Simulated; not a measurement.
Results of a calculation; reference values are marked as such.
Species: Se12+. Configuration: [Ar] 3d3 4s1 (not the ground configuration).

Level of theory: scalar-relativistic Kohn-Sham, MS2 meta-GGA, spin-polarised, spherical densities, finite nucleus; open shells are filled with parallel spins first; meta-GGA in the generalised Kohn-Sham scheme; Fermi nuclear charge, rms radius 4.14 fm (a radial shooting solver on a logarithmic mesh with Libxc functionals).

Energy parts (hartree):
part                       energy
total                 -2361.76787
kinetic                2412.25717
electron-nucleus      -5401.45434
Hartree                 703.36433
exchange-correlation    -75.93503

Orbitals (lengths in bohr, moments of r in powers of bohr):
| orbital | occ. | eigenvalue (hartree) | <r> | <1/r> |
|---|---|---|---|---|
| 1s up | 1 | -473.8995 | 0.04406 | 34.57 |
| 1s down | 1 | -473.8849 | 0.04406 | 34.57 |
| 2s up | 1 | -73.23477 | 0.1951 | 7.664 |
| 2s down | 1 | -73.09025 | 0.1947 | 7.682 |
| 2p up | 3 | -65.94092 | 0.1708 | 7.479 |
| 2p down | 3 | -65.81024 | 0.1704 | 7.492 |
| 3s up | 1 | -19.99226 | 0.5284 | 2.724 |
| 3s down | 1 | -19.72610 | 0.5310 | 2.701 |
| 3p up | 3 | -17.63878 | 0.5282 | 2.604 |
| 3p down | 3 | -17.34267 | 0.5313 | 2.582 |
| 3d up | 3 | -13.99572 | 0.4995 | 2.423 |
| 3d down | 0 | -13.62774 | 0.5034 | 2.408 |
| 4s up | 1 | -8.39775 | 1.144 | 1.216 |
| 4s down | 0 | -8.10763 | 1.157 | 1.201 |

The highest occupied level is 4s up at -228.51 eV. The configuration is held as typed, so some empty levels lie below it. The spin density at the nucleus is 88.25 e/bohr^3 (1s 0.19, 2s -8.52, 3s 7.28, 4s 89.29).

Time and hardware: the calculation behind this took 0.12 s on one thread (processor not recorded).
